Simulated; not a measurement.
Consider the redistribution: `C[SiH](F)Cl` + `F[CH2][AlH][Br]` → `C[SiH](Cl)CF` + `[F][AlH][Br]`.

Calculated with an electronic-structure code (gas phase, PBE0-D4/def2-TZVP geometries, no zero-point term in ΔE). CCSD(T)/CBS adds triple-zeta CCSD(T) − MP2 to the extrapolated MP2 energy (def2 sets, frozen cores). DFT in def2-TZVPP. B3LYP here is the variant with VWN-RPA as its local correlation; programs differ in this. For Br outer-core shells are correlated without core-valence functions, which leaves a few kJ/mol of doubt a bond. Scalar relativity is left out up to krypton. One conformer a species, not always the lowest.

| level | ΔE (kJ/mol) | difference from CCSD(T)/CBS |
| --- | --- | --- |
| PBE-D4 | -48.2 | 2.9 |
| r2SCAN-D4 | -48.4 | 2.7 |
| PBE0-D4 | -48.0 | 3.1 |
| B3LYP-D4 | -48.6 | 2.5 |
| ωB97X-V | -48.9 | 2.2 |
| ωB97M-V | -47.6 | 3.5 |
| B2PLYP | -49.0 | 2.1 |
| PBE | -46.6 | 4.5 |
| r2SCAN | -47.8 | 3.3 |
| PBE0 | -46.6 | 4.5 |
| B3LYP | -46.1 | 5.0 |
| HF/def2-TZVPP | -44.7 | 6.4 |
| MP2/def2-TZVPP | -53.4 | -2.3 |
| SCS-MP2/def2-TZVPP | -51.8 | -0.7 |
| CCSD/def2-TZVPP | -50.1 | 1.0 |
| CCSD(T)/def2-TZVPP | -50.8 | 0.3 |
| HF/def2-QZVPP | -45.0 | 6.1 |
| MP2/def2-QZVPP | -53.7 | -2.6 |
| SCS-MP2/def2-QZVPP | -52.1 | -1.0 |
| HF/CBS(def2) | -45.0 | 6.1 |
| MP2/CBS(def2) | -53.7 | -2.6 |
| CCSD/CBS(def2) | -50.4 | 0.7 |
| CCSD(T)/CBS | -51.1 | 0 |

Largest T1 diagnostic among the species: 0.010.

In def2-TZVPP, CCSD(T) changes the Hartree–Fock value by −6.2 kJ/mol (the triples alone add −0.7 kJ/mol) and MP2 changes it by −8.8 kJ/mol.

CCSD(T)/CBS has its own doubt, a few kJ/mol and more with outer-core shells, so smaller differences from it don't rank the levels.

Wall times of runs on species here (4 to 11 atoms): PBE-D4/def2-TZVPP single point (4 runs), 0.55 to 2.6 s each on 2 to 4 threads; B3LYP-D4/def2-TZVPP single point (4 runs), 0.85 to 5.5 s each on 2 to 4 threads; MP2/def2-QZVPP single point (4 runs), 2.8 to 24 s each on 2 to 4 threads; PBE0-D4/def2-TZVP vibrational analysis (3 runs), 14 s to 1.7 min each on 2 threads. They ran on Intel Xeon 6975P-C or Intel Xeon Platinum 8581C (where recorded). Some hosts were shared, and the program was a development build.
